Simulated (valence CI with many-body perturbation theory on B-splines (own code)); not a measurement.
Results of a calculation; reference values are marked as such.
## Db⁶⁵⁺: what each term of the Hamiltonian does

Method: valence CI with perturbative core correlation (CI+MBPT): four valence electrons over a frozen Dirac-Fock core [Kr], radial functions for each j: 9 s, 9 p, 10 d, 8 f, 5 g, 3 h, 1 i, with the one-electron correlation potential Σ1, the two-electron term Σ2, the three-electron term Σ3, Breit, model QED; selected CI, second order for the rest (own B-spline code, finite nucleus).

No measured spectrum was set against this ion. As an estimate, large intervals hold to a few tenths of a per cent, small ones and those within an open d or f shell to about a per cent. The list stops below the first excitations out of the core. Only levels of the ground parity were solved; by the run's estimate the other parity begins above the list, which can be wrong where configurations are misplaced.

Each rung adds one term. CI alone is the Dirac-Coulomb CI over the frozen core; QED comes last and gives the full result, which names the levels. Energies are above (4d3/2^4) J=0 on the same rung, in eV.

Levels are named by their leading jj configuration (3d3/2^4 stands for four electrons in 3d with j = 3/2), which in mixed levels can hold well under half, so a name can repeat and another be missing.

```csv
Level,CI alone,+ Σ1,+ Σ2,+ Σ3,+ Breit,Full
(4d3/2^3 4d5/2) J=1,109.57,109.82,110.07,110.14,108.37,108.62
(4d3/2^3 4d5/2) J=4,118.67,118.92,118.75,118.72,116.40,116.65
(4d3/2^3 4d5/2) J=2,120.76,121.02,120.93,120.93,118.93,119.18
(4d3/2^3 4d5/2) J=3,122.76,123.02,122.79,122.74,120.70,120.95
(4d3/2^2 4d5/2^2) J=2,224.44,224.96,225.36,225.44,221.89,222.38
(4d3/2^2 4d5/2^2) J=0,224.81,225.33,225.91,225.88,222.45,222.95
(4d3/2^2 4d5/2^2) J=4,227.93,228.45,228.64,228.68,224.70,225.20
(4d3/2^2 4d5/2^2) J=3,228.76,229.28,229.47,229.46,225.70,226.20
```

Task: How does the ionisation energy move along the ladder, and which term matters most?

Result: CI alone 4619.8, + Σ1 4623.1, + Σ2 4626.2, + Σ3 4626.1, + Breit 4621.0, + QED 4621.3 eV. The largest step is Breit, -5.0 eV. NIST lists 4620 ± 30 eV (theoretical).

Time and hardware: the calculation behind this took 1.8 min on one thread of Arm Neoverse V1. The host was shared with other jobs.
